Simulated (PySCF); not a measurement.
H$_{3}$O$_{3}$Ti (SMILES [OH][Ti]([OH])[OH]), doublet, at a GFN2-xTB geometry (such geometries of metal compounds can be far from the true shape) (the multiplicity is a formal guess). Base run: R2SCAN/6-31G run with PySCF.

Input for PySCF:
```python
from pyscf import gto, scf, dft

mol = gto.M(
    atom='''
Ti   -0.000000    0.000000   -0.000000
O     1.489087   -0.021143   -0.870792
H     2.314539   -0.497079   -0.737536
O    -0.188850   -0.976431    1.409618
H    -0.921357   -1.103444    2.020309
O    -1.300237    0.997575   -0.538826
H    -1.393182    1.600523   -1.282773
''',
    basis='6-31g',
    charge=0,
    spin=1,
    verbose=4,
)

mf = dft.UKS(mol)
mf.xc = 'r2scan'
mf.kernel()
```

The base run was repeated with changes; each row names its change, and settings that it needs were set with it.

```json
[
 {"change": "base", "ΔE vs base (kcal/mol)": "0.000", "<S^2>": "0.754", "SCF cycles": "11", "outcome": "converged"},
 {"change": "charge = -1; multiplicity = 1", "ΔE vs base (kcal/mol)": "17.44", "<S^2>": "0.000", "SCF cycles": "12", "outcome": "converged"},
 {"change": "charge = 1; multiplicity = 3; reference = restricted open-shell", "ΔE vs base (kcal/mol)": "-", "<S^2>": "-", "SCF cycles": "50", "outcome": "not converged"},
 {"change": "reference = restricted open-shell", "ΔE vs base (kcal/mol)": "0.421", "<S^2>": "0.750", "SCF cycles": "14", "outcome": "converged"},
 {"change": "charge = 0; multiplicity = 4", "ΔE vs base (kcal/mol)": "-", "<S^2>": "-", "SCF cycles": "30", "outcome": "not converged"},
 {"change": "charge = 2; multiplicity = 2", "ΔE vs base (kcal/mol)": "559.6", "<S^2>": "0.801", "SCF cycles": "13", "outcome": "converged"},
 {"change": "charge = 0; multiplicity = 4; reference = restricted open-shell", "ΔE vs base (kcal/mol)": "-", "<S^2>": "-", "SCF cycles": "50", "outcome": "not converged"},
 {"change": "charge = 0; multiplicity = 6", "ΔE vs base (kcal/mol)": "-", "<S^2>": "-", "SCF cycles": "50", "outcome": "not converged"},
 {"change": "charge = 1; multiplicity = 1", "ΔE vs base (kcal/mol)": "152.2", "<S^2>": "0.000", "SCF cycles": "11", "outcome": "converged"},
 {"change": "charge = 1; multiplicity = 3", "ΔE vs base (kcal/mol)": "250.1", "<S^2>": "2.008", "SCF cycles": "12", "outcome": "converged"}
]
```

Open shells are given as the SCF converged; they aren't shown to be the lowest states, and a large step between rows can be another state.

All states are at the same geometry, so the differences are vertical. Another spin state of an ion may lie lower. Anions depend strongly on diffuse functions, and one that lies above the neutral species isn't bound at this level. A row whose <S^2> is well above S(S+1) is a mixture of spin states.
